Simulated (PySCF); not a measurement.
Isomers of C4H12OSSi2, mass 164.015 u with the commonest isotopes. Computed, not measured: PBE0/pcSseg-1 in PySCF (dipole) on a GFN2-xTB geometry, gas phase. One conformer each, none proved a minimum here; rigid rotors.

**Question.** Order these by rotational constant A, largest first.
A. `[SiH3:1][S:2][CH2:3][O:4][SiH:5]1[CH2:6][CH2:7][CH2:8]1` with Si1–S2–C3–O4 -54°, S2–C3–O4–Si5 -66°, C3–O4–Si5–C6 -94°, O4–Si5–C6–C7 -119°, Si5–C6–C7–C8 16°, C6–C7–C8–Si5 -16°, O4–Si5–C8–C7 130°
B. `[CH3:1][O:2][C@@H:3]1[C@@H:4]([SiH3:5])[Si@@H:6]1[S:7][CH3:8]` with C1–O2–C3–C4 -76°, C4–Si6–S7–C8 -99°
C. `[O:1]=[C:2]([CH2:3][CH2:4][SiH3:5])[CH2:6][SiH2:7][SH:8]` with O1–C2–C3–C4 21°, C2–C3–C4–Si5 -46°, O1–C2–C6–Si7 23°, C2–C6–Si7–S8 55°, C6–Si7–S8–H -64°

**Answer.** A (2691 MHz), C (1996 MHz), B (1595 MHz).

**Question.** Order these by out-of-plane moment Σ m c² = (Ia + Ib − Ic)/2, smallest first.
A. `[SiH3:1][S:2][CH2:3][O:4][SiH:5]1[CH2:6][CH2:7][CH2:8]1` with Si1–S2–C3–O4 -54°, S2–C3–O4–Si5 -66°, C3–O4–Si5–C6 -94°, O4–Si5–C6–C7 -119°, Si5–C6–C7–C8 16°, C6–C7–C8–Si5 -16°, O4–Si5–C8–C7 130°
B. `[CH3:1][O:2][C@@H:3]1[C@@H:4]([SiH3:5])[Si@@H:6]1[S:7][CH3:8]` with C1–O2–C3–C4 -76°, C4–Si6–S7–C8 -99°
C. `[O:1]=[C:2]([CH2:3][CH2:4][SiH3:5])[CH2:6][SiH2:7][SH:8]` with O1–C2–C3–C4 21°, C2–C3–C4–Si5 -46°, O1–C2–C6–Si7 23°, C2–C6–Si7–S8 55°, C6–Si7–S8–H -64°

**Answer.** B (37.29 u·Å²), A (45.02 u·Å²), C (54.83 u·Å²).

**Question.** Order these by dipole moment, largest first.
A. `[SiH3:1][S:2][CH2:3][O:4][SiH:5]1[CH2:6][CH2:7][CH2:8]1` with Si1–S2–C3–O4 -54°, S2–C3–O4–Si5 -66°, C3–O4–Si5–C6 -94°, O4–Si5–C6–C7 -119°, Si5–C6–C7–C8 16°, C6–C7–C8–Si5 -16°, O4–Si5–C8–C7 130°
B. `[CH3:1][O:2][C@@H:3]1[C@@H:4]([SiH3:5])[Si@@H:6]1[S:7][CH3:8]` with C1–O2–C3–C4 -76°, C4–Si6–S7–C8 -99°
C. `[O:1]=[C:2]([CH2:3][CH2:4][SiH3:5])[CH2:6][SiH2:7][SH:8]` with O1–C2–C3–C4 21°, C2–C3–C4–Si5 -46°, O1–C2–C6–Si7 23°, C2–C6–Si7–S8 55°, C6–Si7–S8–H -64°

**Answer.** C (4.09 D), B (1.82 D), A (0.79 D).

```json
{"SMILES": "[SiH3]SCO[SiH]1CCC1", "point group": "C1", "Ia (u·Å²)": "187.78", "Ib (u·Å²)": "850.36", "Ic (u·Å²)": "948.10", "κ": "-0.94", "μa (D)": "0.33", "μb (D)": "0.26", "μc (D)": "0.67"}
{"SMILES": "O=C(CC[SiH3])C[SiH2]S", "point group": "C1", "Ia (u·Å²)": "253.21", "Ib (u·Å²)": "786.10", "Ic (u·Å²)": "929.65", "κ": "-0.86", "μa (D)": "0.47", "μb (D)": "4.00", "μc (D)": "0.71"}
{"SMILES": "CO[C@@H]1[C@@H]([SiH3])[Si@@H]1SC", "point group": "C1", "Ia (u·Å²)": "316.87", "Ib (u·Å²)": "656.17", "Ic (u·Å²)": "898.46", "κ": "-0.60", "μa (D)": "0.71", "μb (D)": "1.58", "μc (D)": "0.56"}
```

Timing: 3 timed runs behind this (PBE0/pcSseg-1 NMR shielding; inputs of 20 atoms) took 22 to 60 s of wall time each, on one thread of various AMD EPYC and Intel Xeon processors. The hosts were shared with other jobs.
